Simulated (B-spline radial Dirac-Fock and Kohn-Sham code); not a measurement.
Widths and yields of inner-shell holes in No³⁺

System: No³⁺ in the configuration 1s2 2s2 2p6 3s2 3p6 3d10 4s2 4p6 4d10 4f14 5s2 5p6 5d10 5f13 6s2 6p6, inside a Watson sphere of charge -3 and radius 2 Å (a model of the Madelung potential; inside it an electron's potential energy is raised by 21.6 eV).

Level of theory: one-electron (LDA, Dirac) transition rates at Dirac-Fock energies; a radial atomic solver.

Partial widths are in eV. Coster-Kronig decay leaves a hole in the same principal shell; its rates are the weakest part of the model, often 1.5 to 2.5 times too large and more for N holes. Holes without an open Auger channel, or with an unreliable SCF state, are not listed.

```tsv
hole	radiative	Auger	Coster-Kronig	total	fluorescence yield	lifetime (fs)
1s	137	2.53	0	139	0.982	0.00472
2s	4.22	2.40	11.2	17.8	0.237	0.0369
2p1/2	7.09	3.16	2.62	12.9	0.551	0.0511
2p3/2	5.78	5.17	0	11.0	0.528	0.0601
3s	0.224	1.91	19.1	21.2	0.0106	0.0311
3p1/2	0.230	2.00	14.8	17.0	0.0135	0.0387
3p3/2	0.260	3.06	9.24	12.6	0.0207	0.0524
3d3/2	0.365	4.26	0.511	5.13	0.0712	0.128
3d5/2	0.332	4.61	0	4.94	0.0672	0.133
4s	0.0161	0.653	15.5	16.1	0.00100	0.0408
4p1/2	0.0189	0.699	11.8	12.5	0.00151	0.0527
4p3/2	0.0124	0.819	8.98	9.81	0.00126	0.0671
4d3/2	0.00895	0.969	5.47	6.45	0.00139	0.102
4d5/2	0.00698	1.11	4.97	6.09	0.00115	0.108
```

Values without a named source are computed, but for edge energies of neutral atoms, which are taken from tables.
